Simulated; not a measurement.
Removal energies from the bohrium ion Bh4+, [Rn] 5f14 6d3, by Delta-SCF beside the eigenvalue of the level emptied. Method: scalar-relativistic Kohn-Sham, PBEsol, spin-polarised, spherical densities, finite nucleus; Fermi nuclear charge, rms radius of each element as measured or else 0.836 A^(1/3) + 0.57 fm; computed with a radial shooting solver on a logarithmic mesh with Libxc functionals. Open shells are filled with parallel spins first.

[
 {"removed from": "6d", "final configuration": "[Rn] 5f14 6d2", "Delta-SCF (eV)": "49.191", "-eigenvalue (eV)": "43.311"},
 {"removed from": "5f", "final configuration": "[Rn] 5f13 6d3", "Delta-SCF (eV)": "87.882", "-eigenvalue (eV)": "77.851"},
 {"removed from": "6p", "final configuration": "[Hg] 5f14 6p5 6d3", "Delta-SCF (eV)": "91.277", "-eigenvalue (eV)": "83.999"},
 {"removed from": "6s", "final configuration": "[Xe] 4f14 5d10 5f14 6s1 6p6 6d3", "Delta-SCF (eV)": "147.32", "-eigenvalue (eV)": "138.89"}
]

Time and hardware: 5 timed runs behind this needed 0.28 to 0.29 s of wall time each (median 0.28 s), on one thread (processor not recorded).
